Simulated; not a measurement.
A set of 12 reactions (ligand exchange), with CCSD(T)/CBS values in kJ/mol:

| reaction | ΔE |
| --- | --- |
| `C[S][SbH2]` + `CCN` → `CC[NH][SbH2]` + CH₃SH | 57.9 |
| `[SiH3][SnH2][Cl]` + `[SiH3]C[AsH2]` → `[SiH3]C[AsH][SiH3]` + `[Cl][SnH3]` | 6.6 |
| `BN(B)CC=C` + `[OH][Ga]([Cl])[O][SiH3]` → `B[O][Ga]([Cl])[O][SiH3]` + `BNCC=C` | -32.5 |
| `O[SiH2]C(O)[SiH3]` + `[OH][Mg][Cl]` → `[SiH3][O][Mg][Cl]` + `OC[SiH2]O` | -125.6 |
| `B[Se]CC` + `O=C[SeH]` → `B[Se]C=O` + `CC[SeH]` | 6.9 |
| `OB(F)[SiH2][SiH3]` + `OB(Cl)Cl` → `[SiH3]OB(Cl)Cl` + `OB(F)[SiH3]` | -79.3 |
| `N=[C]([AlH2])[SiH3]` + `[OH][AlH2]` → `[AlH2][O][AlH2]` + `N=C[SiH3]` | -171.0 |
| `OBOCO` + H₂Te → `OB[TeH]` + `OCO` | 76.7 |
| `CN([SiH2]Cl)[SiH2]Cl` + `S[SiH](Cl)Cl` → `Cl[SiH2]S[SiH](Cl)Cl` + `CN[SiH2]Cl` | 2.3 |
| `CC[SiH2]N` + `N[SiH](O)F` → `N[SiH2]O[SiH](N)F` + `CC` | -136.0 |
| `CO[Si](N)(F)[SiH3]` + NH₃ → `N[Si](N)(F)[SiH3]` + CH₃OH | 46.1 |
| `O=C=NBCl` + CH₃NH₂ → `CNBCl` + `N=C=O` | -42.1 |

Computed with an electronic-structure code on PBE0-D4/def2-TZVP structures; ΔE is electronic, products minus reactants. CBS: MP2 limit from def2 TZ/QZ plus the TZ coupled-cluster correction, frozen cores. This one scheme is used for every species. Functionals use def2-TZVPP. B3LYP here is the variant with VWN-RPA as its local correlation; programs differ in this. Elements past krypton have def2 core potentials. For As, Ga, Mg, Sb, Se, Sn, Te outer-core shells are correlated without core-valence functions, which leaves a few kJ/mol of doubt a bond. Scalar relativity is left out up to krypton. One conformer a species, not always the lowest.

(1) Give the mean, mean absolute and largest difference (level minus CCSD(T)/CBS, kJ/mol) for: r2SCAN-D4, PBE0-D4, B3LYP-D4, ωB97X-V, ωB97M-V, B2PLYP, PBE, r2SCAN, PBE0, B3LYP, HF/def2-TZVPP, CCSD(T)/def2-TZVPP, HF/def2-QZVPP, SCS-MP2/def2-QZVPP. (An estimate is asked.)

The largest T1 diagnostic in the set is 0.018, for `N=C=O` (customary mark 0.02).

CCSD(T)/CBS is a level of theory with its own doubt, and the functionals carry their triple-zeta basis error, so these figures describe this set and don't rank the functionals.

## Answers

(1) The program gave:
```json
{"level": "r2SCAN-D4", "mean": "1.1", "mean absolute": "3.0", "largest": "8.6"}
{"level": "PBE0-D4", "mean": "3.0", "mean absolute": "6.1", "largest": "19.3"}
{"level": "B3LYP-D4", "mean": "0.4", "mean absolute": "3.0", "largest": "7.9"}
{"level": "ωB97X-V", "mean": "0.5", "mean absolute": "2.1", "largest": "7.7"}
{"level": "ωB97M-V", "mean": "0.7", "mean absolute": "2.0", "largest": "9.2"}
{"level": "B2PLYP", "mean": "-1.0", "mean absolute": "3.0", "largest": "6.9"}
{"level": "PBE", "mean": "4.2", "mean absolute": "9.0", "largest": "26.8"}
{"level": "r2SCAN", "mean": "1.0", "mean absolute": "3.1", "largest": "8.7"}
{"level": "PBE0", "mean": "2.7", "mean absolute": "6.0", "largest": "19.9"}
{"level": "B3LYP", "mean": "-0.2", "mean absolute": "4.0", "largest": "-10.4"}
{"level": "HF/def2-TZVPP", "mean": "-5.1", "mean absolute": "12.7", "largest": "-25.1"}
{"level": "CCSD(T)/def2-TZVPP", "mean": "-0.1", "mean absolute": "2.2", "largest": "-5.2"}
{"level": "HF/def2-QZVPP", "mean": "-5.7", "mean absolute": "13.5", "largest": "-27.5"}
{"level": "SCS-MP2/def2-QZVPP", "mean": "-2.4", "mean absolute": "3.6", "largest": "-12.0"}
```

Wall times of runs on species here (3 to 15 atoms): PBE0-D4/def2-TZVPP single point (48 runs), 0.25 to 8.5 s each on 2 to 4 threads, plus one NVIDIA H100 GPU for 5 of the runs; r2SCAN-D4/def2-TZVPP single point (48 runs), 0.6 to 12 s each on 2 to 4 threads, plus one NVIDIA H100 GPU for 5 of the runs; wB97X-V/def2-TZVPP single point (48 runs), 0.75 to 17 s each on 2 to 4 threads, plus one NVIDIA H100 GPU for 5 of the runs; CCSD(T)/def2-QZVPP single point (11 runs), 3 s to 4.8 min each on 2 to 4 threads, plus one NVIDIA H100 GPU for 3 of the runs; PBE0-D4/def2-TZVP relaxation (48 runs), 1.4 s to 1.9 min each on 2 to 4 threads, plus one NVIDIA H100 GPU for 6 of the runs; PBE0-D4/def2-TZVP vibrational analysis (36 runs), 1.5 s to 3.9 min each on 2 to 4 threads, plus one NVIDIA H100 GPU for one of the runs. They ran on various AMD EPYC, Arm Neoverse and Intel Xeon processors (where recorded). Some hosts and some GPUs were shared, and the program was a development build.
